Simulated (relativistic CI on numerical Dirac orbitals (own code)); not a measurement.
## Calculated levels, Bh³⁵⁺

Method of calculation: Dirac-Coulomb-Breit CI, KLI orbitals optimised for each configuration, model QED (radiative potential, 1s self-energy scaled to tabulated hydrogen-like ionisation energies), unscaled Slater integrals (own radial code, finite nucleus).

Configuration list (outside the closed core [Kr] 4d10 4f14): 5s²5p⁶5d⁴, 5s²5p⁶5d³5f, 5s²5p⁵5d⁵, 5s²5p⁶5d³5g, 5s²5p⁶5d³6s, 5s5p⁶5d⁵, 5s²5p⁶5d²5f6s, 5s²5p⁶5d³6p, 5s5p⁶5d⁴5f, 5s²5p⁶5d²6s6p, 5s²5p⁶5d³6d, 5s²5p⁶5d²6s², 5s²5p⁶5d5f6s², 5s²5p⁶5d5g6s², 5s²5p⁶5d6s²6p, 5p⁶5d⁶, 5p⁵5d⁷. Double excitations out of closed p, d and f shells are left out; levels of such configurations are missing from the list, as are those of other unlisted configurations, and high levels can miss mixing partners.

The lowest level is 5s²5p⁶5d⁴ ³P0, with 61 % of that term; Hund's rules for 5s²5p⁶5d⁴ give ⁵D with J = 0, of which the calculation keeps J, while another term leads.

```
No.  Configuration  Term  J  E (cm⁻¹)   %  Lifetime (s)          jj configuration (%)
  1      5s²5p⁶5d⁴    ³P  0         0  61                                5d3/2^4 (99)
  2      5s²5p⁶5d⁴    ⁵D  1    215503  55      4.21e-06            5d3/2^3 5d5/2 (99)
  3      5s²5p⁶5d⁴    ³F  4    249135  28                          5d3/2^3 5d5/2 (99)
  4      5s²5p⁶5d⁴    ⁵D  2    255716  28      5.79e-04            5d3/2^3 5d5/2 (97)
  5      5s²5p⁶5d⁴    ³F  3    263599  31      3.69e-02            5d3/2^3 5d5/2 (98)
  6      5s²5p⁶5d⁴    ⁵D  0    453720  67      1.84e-06          5d3/2^2 5d5/2^2 (99)
  7      5s²5p⁶5d⁴    ⁵D  2    453736  58      2.49e-06          5d3/2^2 5d5/2^2 (98)
  8      5s²5p⁶5d⁴    ³H  4    463908  40      4.16e-06          5d3/2^2 5d5/2^2 (99)
  9      5s²5p⁶5d⁴    ⁵D  3    466696  48      4.20e-06          5d3/2^2 5d5/2^2 (97)
 10      5s²5p⁶5d⁴    ³H  5    479022  66      8.46e-06         5d3/2^2 5d5/2^2 (100)
 11      5s²5p⁶5d⁴    ¹I  6    488890  55      5.11e-03         5d3/2^2 5d5/2^2 (100)
 12      5s²5p⁶5d⁴    ³D  1    488983  45      4.50e-06          5d3/2^2 5d5/2^2 (98)
 13      5s²5p⁶5d⁴    ³F  3    496867  45      6.53e-06          5d3/2^2 5d5/2^2 (99)
 14      5s²5p⁶5d⁴    ³G  4    501302  52      2.06e-05          5d3/2^2 5d5/2^2 (99)
 15      5s²5p⁶5d⁴    ³F  2    503738  34      1.36e-05          5d3/2^2 5d5/2^2 (99)
 16      5s²5p⁶5d⁴    ³F  2    535852  53      3.71e-06          5d3/2^2 5d5/2^2 (99)
 17      5s²5p⁶5d⁴    ³F  4    548653  65      1.33e-05          5d3/2^2 5d5/2^2 (99)
 18      5s²5p⁶5d⁴    ¹D  2    580171  48      5.44e-05          5d3/2^2 5d5/2^2 (97)
 19      5s²5p⁶5d⁴    ¹S  0    622838  52      1.22e-05          5d3/2^2 5d5/2^2 (94)
 20      5s²5p⁶5d⁴    ⁵D  4    702809  42      2.04e-06            5d3/2 5d5/2^3 (98)
 21      5s²5p⁶5d⁴    ³F  3    704887  40      1.83e-06            5d3/2 5d5/2^3 (99)
 22      5s²5p⁶5d⁴    ³D  1    717142  45      1.50e-06            5d3/2 5d5/2^3 (99)
 23      5s²5p⁶5d⁴    ³G  5    723843  66      3.64e-06           5d3/2 5d5/2^3 (100)
 24      5s²5p⁶5d⁴    ³H  6    726972  55      4.38e-06           5d3/2 5d5/2^3 (100)
 25      5s²5p⁶5d⁴    ³F  2    741790  45      2.35e-06            5d3/2 5d5/2^3 (98)
 26      5s²5p⁶5d⁴    ³D  3    747519  37      3.12e-06            5d3/2 5d5/2^3 (99)
 27      5s²5p⁶5d⁴    ¹S  0    764625  69      3.97e-06            5d3/2 5d5/2^3 (92)
 28      5s²5p⁶5d⁴    ³P  1    782400  87      2.62e-06            5d3/2 5d5/2^3 (99)
 29      5s²5p⁶5d⁴    ³F  3    784136  63      3.62e-06           5d3/2 5d5/2^3 (100)
 30      5s²5p⁶5d⁴    ¹G  4    787356  62      3.38e-06            5d3/2 5d5/2^3 (99)
 31      5s²5p⁶5d⁴    ¹D  2    794210  55      3.62e-06            5d3/2 5d5/2^3 (95)
 32      5s²5p⁶5d⁴    ³F  4    968087  45      1.47e-06                  5d5/2^4 (99)
 33      5s²5p⁶5d⁴    ¹D  2    990622  30      1.44e-06                  5d5/2^4 (98)
 34      5s²5p⁶5d⁴    ³P  0   1052227  57      1.21e-06                  5d5/2^4 (96)
 35      5s²5p⁵5d⁵   ⁵D°  4   1420702  29      8.77e-11            5p3/2^3 5d5/2 (94)
 36      5s²5p⁵5d⁵   ³P°  2   1439439  24      8.19e-11            5p3/2^3 5d5/2 (96)
 37      5s²5p⁵5d⁵   ³D°  3   1471025  29      8.49e-11            5p3/2^3 5d5/2 (95)
 38      5s²5p⁵5d⁵   ³D°  1   1514348  31      2.93e-12            5p3/2^3 5d5/2 (77)
 39      5s²5p⁵5d⁵   ⁷P°  4   1622364  37      8.89e-11  5p3/2^3 5d3/2^3 5d5/2^2 (91)
 40      5s²5p⁵5d⁵   ⁵P°  3   1646030  22      6.32e-11  5p3/2^3 5d3/2^3 5d5/2^2 (95)
 41      5s²5p⁵5d⁵   ⁵F°  5   1649527  33      7.69e-11  5p3/2^3 5d3/2^3 5d5/2^2 (97)
 42      5s²5p⁵5d⁵   ⁵P°  2   1651462  20      2.86e-11  5p3/2^3 5d3/2^3 5d5/2^2 (93)
 43      5s²5p⁵5d⁵   ³H°  6   1654897  37      1.09e-10  5p3/2^3 5d3/2^3 5d5/2^2 (97)
 44      5s²5p⁵5d⁵   ⁵P°  1   1658912  34      9.31e-11  5p3/2^3 5d3/2^3 5d5/2^2 (96)
 45      5s²5p⁵5d⁵   ⁵D°  3   1661066  26      3.55e-11  5p3/2^3 5d3/2^3 5d5/2^2 (93)
 46      5s²5p⁵5d⁵   ³F°  4   1666250  40      7.20e-11  5p3/2^3 5d3/2^3 5d5/2^2 (95)
 47      5s²5p⁵5d⁵   ³P°  2   1672024  27      2.69e-11  5p3/2^3 5d3/2^3 5d5/2^2 (87)
 48      5s²5p⁵5d⁵   ³I°  7   1674509  45      1.94e-10  5p3/2^3 5d3/2^3 5d5/2^2 (98)
 49      5s²5p⁵5d⁵   ³F°  4   1681640  25      3.65e-11  5p3/2^3 5d3/2^3 5d5/2^2 (87)
 50      5s²5p⁵5d⁵   ³G°  5   1689303  32      2.12e-11  5p3/2^3 5d3/2^3 5d5/2^2 (86)
 51      5s²5p⁵5d⁵   ³F°  3   1693642  30      4.70e-11  5p3/2^3 5d3/2^3 5d5/2^2 (91)
 52    5s²5p⁶5d³5f   ³H°  4   1698055  28      1.02e-10            5d3/2^3 5f5/2 (69)
 53      5s²5p⁵5d⁵   ³F°  4   1703864  23      1.53e-10  5p3/2^3 5d3/2^3 5d5/2^2 (84)
 54      5s²5p⁵5d⁵   ³H°  6   1705204  45      1.82e-10  5p3/2^3 5d3/2^3 5d5/2^2 (98)
 55      5s²5p⁵5d⁵   ³G°  5   1706052  33      1.08e-10  5p3/2^3 5d3/2^3 5d5/2^2 (95)
 56    5s²5p⁶5d³5f   ³F°  2   1706070  23      2.83e-11            5d3/2^3 5f5/2 (65)
 57      5s²5p⁵5d⁵   ³D°  2   1713249  24      5.26e-11  5p3/2^3 5d3/2^3 5d5/2^2 (85)
 58      5s²5p⁵5d⁵   ³D°  1   1717817  39      2.85e-11  5p3/2^3 5d3/2^3 5d5/2^2 (93)
 59      5s²5p⁵5d⁵   ⁵D°  0   1727285  44      2.75e-12  5p3/2^3 5d3/2^3 5d5/2^2 (80)
 60    5s²5p⁶5d³5f   ³G°  3   1728076  22      1.55e-11            5d3/2^3 5f5/2 (55)
 61      5s²5p⁵5d⁵   ³F°  2   1729313  26      3.24e-11  5p3/2^3 5d3/2^3 5d5/2^2 (87)
 62      5s²5p⁵5d⁵   ³G°  3   1743653  13      1.08e-11  5p3/2^3 5d3/2^3 5d5/2^2 (73)
 63      5s²5p⁵5d⁵   ⁵F°  1   1747155  22      2.63e-12  5p3/2^3 5d3/2^3 5d5/2^2 (75)
 64      5s²5p⁵5d⁵   ³D°  2   1753189  36      1.52e-11  5p3/2^3 5d3/2^3 5d5/2^2 (85)
 65      5s²5p⁵5d⁵   ³G°  5   1759648  40      2.82e-11  5p3/2^3 5d3/2^3 5d5/2^2 (92)
 66      5s²5p⁵5d⁵   ³F°  4   1761070  28      1.87e-11  5p3/2^3 5d3/2^3 5d5/2^2 (85)
 67      5s²5p⁵5d⁵   ³P°  1   1781555  36      3.63e-11  5p3/2^3 5d3/2^3 5d5/2^2 (91)
 68      5s²5p⁵5d⁵   ³D°  2   1783674  17      3.96e-12  5p3/2^3 5d3/2^3 5d5/2^2 (66)
 69      5s²5p⁵5d⁵   ³F°  4   1784865  15      2.56e-12  5p3/2^3 5d3/2^3 5d5/2^2 (58)
 70      5s²5p⁵5d⁵   ³P°  0   1786955  73      4.43e-10  5p3/2^3 5d3/2^3 5d5/2^2 (92)
```

Energies count from the lowest computed level; ° marks odd parity; lifetimes are radiative, by E1, M1, E2, M2, E3 decay to levels of this space only; some are left blank where a channel outside the calculation adds to the decay or the decay crosses a small, uncertain gap. Filled j subshells are mostly left out of the jj labels.

The mean weight of the leading LS term, summed over parents, in these 70 levels is 41 %, and that of the leading jj configuration (from the same eigenvectors) 92 %, so jj coupling describes them better and the LS labels are nominal.

At this charge energies of transitions that change n are usually good to better than 1 %, and those within a shell (Δn = 0) to a few per cent. Terms inside the open d or f shell come out 10 to 20 % too wide with unscaled integrals.

LS names give the leading component of a level, which can be under half, so a name can repeat, a term be missing and a line seem to break the LS rules.

Cost: the run behind this needed 1.8 s on one thread of Intel Xeon 6975P-C (Granite Rapids). The host was shared, so the time is rough.
